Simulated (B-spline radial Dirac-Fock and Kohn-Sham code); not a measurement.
# Subshell cross sections of I⁵⁺, photon energy 7810 eV

System: I⁵⁺ in the configuration 1s2 2s2 2p6 3s2 3p6 3d10 4s2 4p6 4d10 5s2.

Model: a relativistic central-field model (Hartree-Slater potential of the initial state, Latter tail, multipole expansion of the photon field, Dirac-Fock thresholds). Program: a radial B-spline solver. The asymmetry parameter β is from the dipole term alone. Kinetic energies are from the vacuum level.

The last column is dσ/dΩ = σ/(4π) · [1 − (β/2) P₂(cos θ)] at θ = 0° from the beam of unpolarised light.

| subshell | electrons | binding (eV) | kinetic (eV) | σ (kb) | β | dσ/dΩ (kb/sr) |
| --- | --- | --- | --- | --- | --- | --- |
| L1 (2s) | 2 | 5266.7 | 2543.3 | 12.2 | 1.99 | ≈ 0 |
| L2 (2p1/2) | 2 | 4924.9 | 2885.1 | 14.7 | 1.44 | 0.330 |
| L3 (2p3/2) | 4 | 4630.0 | 3180.0 | 25.3 | 1.50 | 0.501 |
| M1 (3s) | 2 | 1146.9 | 6663.1 | 2.63 | 1.99 | ≈ 0 |
| M2 (3p1/2) | 2 | 1005.4 | 6804.6 | 2.22 | 1.42 | 0.0508 |
| M3 (3p3/2) | 4 | 948.7 | 6861.3 | 3.86 | 1.49 | 0.0788 |
| M4 (3d3/2) | 4 | 702.4 | 7107.6 | 0.879 | 0.90 | 0.0384 |
| M5 (3d5/2) | 6 | 690.9 | 7119.1 | 1.21 | 0.85 | 0.0554 |
| N1 (4s) | 2 | 266.1 | 7543.9 | 0.577 | 1.99 | ≈ 0 |
| N2 (4p1/2) | 2 | 214.6 | 7595.4 | 0.431 | 1.41 | 0.0101 |
| N3 (4p3/2) | 4 | 203.5 | 7606.5 | 0.746 | 1.47 | 0.0156 |
| N4 (4d3/2) | 4 | 119.5 | 7690.5 | 0.145 | 0.87 | 0.00649 |
| N5 (4d5/2) | 6 | 117.8 | 7692.2 | 0.199 | 0.82 | 0.00933 |
| O1 (5s) | 2 | 72.23 | 7737.8 | 0.107 | 1.99 | ≈ 0 |

Branching ratios of the spin-orbit partners (statistical value in brackets): 2p 1.72 (2.00), 3p 1.74 (2.00), 3d 1.38 (1.50), 4p 1.73 (2.00), 4d 1.37 (1.50).

Run: 4.7 s of CPU time on 1 thread of Intel(R) Xeon(R) Platinum 8375C CPU @ 2.90GHz (shared host), peak memory 0.35 GiB.

Values without a named source are computed, but for edge energies of neutral atoms, which are taken from tables.
